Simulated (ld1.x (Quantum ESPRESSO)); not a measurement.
**Bk (Z = 97) TM semilocal: all-electron and pseudo phase curves**

Bk (Z = 97), norm-conserving Troullier–Martins (semilocal form), made with ld1.x (Quantum ESPRESSO) 7.5 (PBE, scalar-relativistic). Core [Rn], reference 5f9 6d0 7s2 7p0. Waves: 7s (bound): rc 3.60 bohr; 7p (bound, empty): rc 3.80 bohr; 5f (bound): rc 1.25 bohr; 6d (bound, empty): rc 4.20 bohr. Local part: the d channel. Core correction: none.

The phase is arctan(r·u′/u) with u = r·R(r), unwrapped; energies in Ry, scanned from -2 to 5 Ry. A pole is an energy at which the radial function vanishes at the test radius. The pseudo phase is shifted by a multiple of π to meet the all-electron one at the reference energy, and phase errors are pseudo minus all-electron; the curves can meet again beyond the range given. Levels narrower than the energy grid can be missing from the lists of poles. n/a: not evaluated, since a narrow level or a reset projector energy made the automatic matching unsafe.

```
channel  radius (bohr)  reference energy (Ry)  poles, all-electron      poles, pseudo  unbroken range about the reference energy with phases within 0.05 rad  phase error 1 Ry above the reference energy (rad)
      s           4.57                  -0.29           0.10, 2.81   0.10, 2.22, 4.56                                                              below 0.8                                             -0.035
      p           4.57                  -0.07           0.85, 3.90         0.73, 2.39                                                                    n/a                                                n/a
      d           4.57                  -0.07           0.14, 2.13         0.14, 2.21                                                              below 0.7                                             +0.288
      f           4.57                  -0.26    -0.25, 1.57, 4.13  -0.25, 1.57, 4.14                                                        the whole range                                             +0.001
```

Phases in the s channel:

| E (Ry) | all-electron | pseudo |
| --- | --- | --- |
| -2.00 | 1.397 | 1.397 |
| -1.52 | 1.362 | 1.361 |
| -1.04 | 1.286 | 1.285 |
| -0.56 | 0.917 | 0.915 |
| -0.08 | -1.434 | -1.435 |
| 0.40 | -1.693 | -1.702 |
| 0.88 | -1.935 | -2.025 |
| 1.36 | -3.685 | -4.231 |
| 1.84 | -4.512 | -4.620 |
| 2.32 | -4.647 | -4.732 |
| 2.80 | -4.712 | -4.853 |
| 3.28 | -4.763 | -6.022 |
| 3.76 | -4.827 | -7.702 |
| 4.24 | -4.970 | -7.815 |
| 4.72 | -6.285 | -7.872 |

Timing: the calculation behind this took 2 s on one thread (processor not recorded).
